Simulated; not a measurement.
`C[S][SbH2]` + `[SH][Ti]([Cl])([Cl])[Cl]` → `C[S][Ti]([Cl])([Cl])[Cl]` + `[SH][SbH2]`  (substitution at a C–S bond)

Gas-phase electronic energies from the program, PBE0-D4/def2-TZVP geometries. CCSD(T)/CBS adds triple-zeta CCSD(T) − MP2 to the extrapolated MP2 energy (def2 sets, frozen cores). def2 core potentials past Kr. For Sb, Ti outer-core shells are correlated without core-valence functions, which leaves a few kJ/mol of doubt a bond. Scalar relativity is left out up to krypton. One conformer a species, not always the lowest.

```csv
species,CCSD(T)/CBS(def2) energy (Eh)
`C[S][SbH2]`,-678.84952
`[SH][Ti]([Cl])([Cl])[Cl]`,-2626.86635
`C[S][Ti]([Cl])([Cl])[Cl]`,-2666.12638
`[SH][SbH2]`,-639.59431
```

Question: Work out ΔE.

Answer: ΔE = (-2666.12638) + (-639.59431) − (-678.84952) − (-2626.86635) = -0.00482 Eh = -12.7 kJ/mol.

Question: What do rigid-rotor, harmonic-oscillator terms from PBE0-D4/def2-TZVP frequencies (298.15 K, 1 bar) make of the CCSD(T)/CBS value? (Best estimate.)

Answer: The calculation gave: ΔZPE = +1.2 kJ/mol, ΔH = -11.3 kJ/mol, ΔS = -2 J/(mol·K), ΔG = -10.8 kJ/mol. Modes under 50 cm⁻¹ make the entropy rough.

Largest T1 diagnostic among the species: 0.026, so the coupled-cluster value is less sure than usual.

Leaving LDA and LC-ωPBE aside and taking each functional with its dispersion term where it has one, the values, not all of them listed here, spread over 2.2 kJ/mol, from BLYP-D4 to ωB97M-V. In def2-TZVPP, CCSD(T) changes the Hartree–Fock value by −5.2 kJ/mol (the triples alone add −1.9 kJ/mol) and MP2 changes it by −6.5 kJ/mol.

Wall times of runs on species here (5 to 9 atoms): BLYP-D4/def2-TZVPP single point (4 runs), 1.2 to 5.5 s each; PBE0-D4/def2-TZVPP single point (4 runs), 1.4 to 8.6 s each; PBE0-D4/def2-TZVP relaxation (4 runs), 9 to 77 s each; CCSD(T)/def2-TZVPP single point (4 runs), 14 s to 5.7 min each. They ran on 2 to 8 threads of Arm Neoverse V1 or Arm Neoverse V2 (where recorded). Some hosts were shared with other jobs. The program was a development build.
